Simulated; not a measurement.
Results at the PBE0-D4/def2-TZVP geometry: zero-point energy (PBE0-D4/def2-TZVP) 161.1 kJ/mol; size of the dipole moment (ωB97M-V/def2-TZVPP) 1.08 D; size of the dipole moment (B3LYP/def2-TZVPP) 1.07 D.

Each molecule was computed in one conformer, which needn't be the lowest.

Task: Which molecule gave them?
A. `F/C(S)=C\[SiH3]`
B. `C=C(F)[SiH2]S`
C. `[NH2][GeH]([OH])[SH]`
D. `C[SiH2]C(N)=O`

Result: B. The others give `C[SiH2]C(N)=O`: 235.9, 3.10, 3.08; `F/C(S)=C\[SiH3]`: 154.8, 1.00, 0.99; `[NH2][GeH]([OH])[SH]`: 149.8, 1.19, 1.16.

B3LYP here is the variant with VWN-RPA as its local correlation; programs differ in this.

Wall times of runs on species here: PBE0-D4/def2-TZVP vibrational analysis (4 runs), 54 s to 2.9 min each. They ran on 4 threads of AMD EPYC 9R45 (where recorded). Some shared hosts; development build.
